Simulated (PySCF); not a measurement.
# Ionisation energy along the 6-electron series

Calculated with PySCF 2.14 and a two-component X2C-1e Hamiltonian (Gaussian nucleus, no Breit or QED terms), each ion in its own even-tempered basis scaled to its charge; GMP2 freezes nothing and drops the highest virtual spinors. Values in eV. NIST values: (m) measured, (s) semi-empirical, (t) theoretical.

```csv
ion,configuration,GHF (spin-free),GMP2 (spin-free),GHF (screened spin-orbit),GMP2 (screened spin-orbit),NIST
Np(87+),[He] 2s2 2p2,28877.1,28877.6,31980.9,31983.1,31910 ± 250 (t)
Pu(88+),[He] 2s2 2p2,29571.9,29572.5,32853.3,32855.4,32800 ± 300 (t)
Am(89+),[He] 2s2 2p2,30276.6,30277.2,33746.7,33748.8,33700 ± 300 (t)
```

Between Z = 93 and Z = 95 the GMP2 (screened spin-orbit) value grows as Z to the power 2.53.
